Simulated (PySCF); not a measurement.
# Computed properties of In(H)(Me)2(SH2) (C2H9InS), SMILES S.[CH3][InH][CH3] (of its parts, which are bonded in the computed structure), neutral, multiplicity 1

In(H)(Me)2(SH2) (C₂H₉InS), SMILES S.[CH3][InH][CH3] (of its parts, which are bonded in the computed structure), neutral, multiplicity 1. The structure is a stationary point at PBE0-D3(BJ)/def2-SVP. The structure was generated by enumeration; whether it is a known compound was not checked. The def2 effective core potentials stand for the cores of In; spin–orbit coupling is left out. One conformer was computed; it need not be the lowest. All values are computed for the isolated molecule unless a solvent is named; none is compared with measurement here.

**Structure.** All 33 harmonic modes at PBE0-D3(BJ)/def2-SVP (PySCF) are real, so it is a minimum.

**Vibrations.** The strongest infrared lines (harmonic, unscaled, degenerate partners summed) lie at 1737 cm⁻¹ (289 km/mol, H 99 %), 703 cm⁻¹ (119 km/mol, H 81 %, C 17 %), 453 cm⁻¹ (115 km/mol, H 84 %, C 10 %). The softest mode is at 32 cm⁻¹ and the zero-point energy is 58.9 kcal/mol.

**Electronic structure.** r2SCAN/def2-TZVP (PySCF) places the frontier levels at -5.91 and -1.05 eV, a gap of 4.86 eV, and gives a dipole moment of 2.58 D and a mean polarisability of 88.7 bohr³. PBE/def2-TZVP (PySCF) at the same geometry gives -5.70 and -1.34 eV, so its gap is 0.50 eV narrower. An orbital gap is neither the optical nor the fundamental gap.

**Excitations.** TDA-CAM-B3LYP/def2-SVPD (PySCF) has S1 at 5.65 eV (219 nm, f = 0.004, weak); the most intense of the 10 singlets computed lies at 7.20 eV (f = 0.22). T1 (TDA) is at 5.38 eV, 0.27 eV under S1. TDA-PBE/def2-SVPD (PySCF) puts S1 at 4.52 eV. No vertical singlet excitation falls in the visible range (under 3.1 eV).
